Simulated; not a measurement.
Au(CO)(SiH3) (CH₃AuOSi). The state is a singlet with charge 0. Geometry PBE-D4/def2-SVP, basis def2-TZVP.

```xyz
7

Au    0.4799    0.5216    0.5344
C     1.3725    1.4371    2.1005
O     1.7668    1.8125    3.1090
Si   -0.6979   -0.7236   -1.1424
H     0.2441   -1.4959   -2.0343
H    -1.5191    0.1732   -2.0375
H    -1.6465   -1.7248   -0.5297
```

```json
{"run": "A", "HOMO (eV)": "-9.79", "LUMO (eV)": "-0.26"}
{"run": "B", "HOMO (eV)": "-8.18", "LUMO (eV)": "-1.45"}
{"run": "C", "HOMO (eV)": "-6.41", "LUMO (eV)": "-3.21"}
{"run": "D", "HOMO (eV)": "-7.60", "LUMO (eV)": "-2.33"}
{"run": "E", "HOMO (eV)": "-6.77", "LUMO (eV)": "-3.18"}
{"run": "F", "HOMO (eV)": "-8.61", "LUMO (eV)": "-1.37"}
```

In the def2 sets Au takes a core potential; there is no spin–orbit coupling. LC-ωPBE has ω = 0.4 bohr⁻¹.

Task: The runs used BHLYP, BLYP, CAM-B3LYP, LC-ωPBE, r2SCAN, r2SCAN0. Estimate which is which.

Result: A LC-ωPBE (range-separated); B BHLYP (50 % exact exchange); C BLYP (0 % exact exchange); D r2SCAN0 (25 % exact exchange); E r2SCAN (0 % exact exchange); F CAM-B3LYP (range-separated). Exact exchange lowers occupied and raises empty levels; among semilocal functionals meta-GGAs tend to open the gap a little, and such runs are hard to tell apart. The gap grows from 3.20 eV (BLYP) to 9.54 eV (LC-ωPBE).

Run times: 6 timed runs behind this (inputs of 7 atoms) needed 0.9 to 1.6 s of wall time each (median 1.3 s), on 4 threads of Intel Xeon Platinum 8488C. Of these: LC-wPBE/def2-TZVP single point, 1.4 s. Launch command: `dft run in.yaml --threads 4 --pin off --events-out ev --progress --plain --max-ram 3916MiB`. The hosts were shared with other jobs. The program was a development build.
